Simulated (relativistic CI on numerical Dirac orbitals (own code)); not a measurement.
# Lr XXV: sensitivity of the levels to the model

Base calculation: Dirac-Coulomb-Breit CI, KLI orbitals optimised for each configuration, model QED, unscaled Slater integrals.

CI space (outside the closed core [Kr] 4d10 4f14): 5s2 5p6 5d10 5f, 5s2 5p6 5d10 6s, 5s2 5p6 5d10 6p, 5s2 5p6 5d10 5g, 5s2 5p6 5d9 5f2, 5s2 5p6 5d10 6d, 5s2 5p6 5d9 5f 6s, 5s2 5p6 5d9 5f 5g, 5s2 5p6 5d10 7s, 5s2 5p6 5d10 6f, 5s2 5p5 5d10 5f2, 5s2 5p6 5d9 5f 6p, 5s2 5p6 5d10 7p, 5s2 5p6 5d10 7d, 5s2 5p6 5d10 6g, 5s2 5p5 5d10 5f 5g, 5s2 5p6 5d10 8s, 5s 5p6 5d10 5f2, 5s2 5p6 5d10 8p, 5s2 5p5 5d10 5f 6s. Double excitations out of closed p, d and f shells are left out; levels of such configurations are missing from the list, as are those of other unlisted configurations, and high levels can miss mixing partners.

The lowest level and the first level of each name with at least 55 % of one term (blank where a level has no safe partner in the second run):

```
                     Level  Base (cm⁻¹)  Shift (cm⁻¹)
    5s2 5p6 5d10 6s 2S_1/2            0             0
   5s2 5p6 5d10 5f 2F°_5/2        38395          -320
   5s2 5p6 5d10 5f 2F°_7/2        74133          -334
   5s2 5p6 5d10 6p 2P°_1/2       317829          -868
   5s2 5p6 5d10 6p 2P°_3/2       684836         -1066
    5s2 5p6 5d10 6d 2D_3/2      1150618          -790
    5s2 5p6 5d10 6d 2D_5/2      1215381         -1036
 5s2 5p6 5d9 5f 6s 4P°_1/2      1257873         +3847
 5s2 5p6 5d9 5f 6s 4P°_3/2      1273192         +2803
 5s2 5p6 5d9 5f 6s 2P°_1/2      1285934         +1187
    5s2 5p6 5d9 5f2 4F_3/2      1292727         +4827
5s2 5p6 5d9 5f 6s 4H°_11/2      1299506          -236
5s2 5p6 5d9 5f 6s 4H°_13/2      1319507         +1042
5s2 5p6 5d9 5f 6s 2H°_11/2      1338069          -900
   5s2 5p6 5d9 5f2 4K_15/2      1343297         +2770
 5s2 5p6 5d9 5f 6s 4F°_9/2      1349295         -1955
   5s2 5p6 5d9 5f2 4K_17/2      1356286         +2248
5s2 5p6 5d9 5f 6s 4G°_11/2      1357466         -2722
    5s2 5p6 5d9 5f2 2D_3/2      1368694           -41
 5s2 5p6 5d9 5f 6s 2G°_9/2      1372090         -4129
   5s2 5p6 5d9 5f2 2L_17/2      1382698         +1384
```

At this charge transitions that keep the count of f electrons are usually good to a few per cent. Terms inside the open d or f shell come out 10 to 20 % too wide with unscaled integrals. Levels that differ in their count of f electrons can be misplaced by several ten thousand cm⁻¹, since the correlation energy of f electrons is missing or only estimated; rates across such gaps can be off by orders of magnitude. The computed lowest level isn't the tabulated ground level, which NIST ASD gives as 5f 2F°5/2; for such ions that label comes from theory and may be the wrong one.

(1) One thing was changed in a second run, which moved the levels as shown. Which?
A. valence Slater integrals scaled by 0.9
B. configuration mixing switched off
C. Breit term removed
D. QED terms removed

## Answers

(1) A. Valence Slater integrals scaled by 0.9. Scaling acts on the splittings between terms and on the mixing, and leaves the fine structure of pure LS terms nearly alone; in jj coupling it moves the levels of one term differently.

LS names give the leading component of a level, which can be under half, so a name can repeat, a term be missing and a line seem to break the LS rules.

Timing: of two timed runs behind this, the shorter took 2.8 s of wall time and the longer 2.9 s, on one thread of Intel Xeon Platinum 8488C (Sapphire Rapids). The hosts were shared with other jobs.
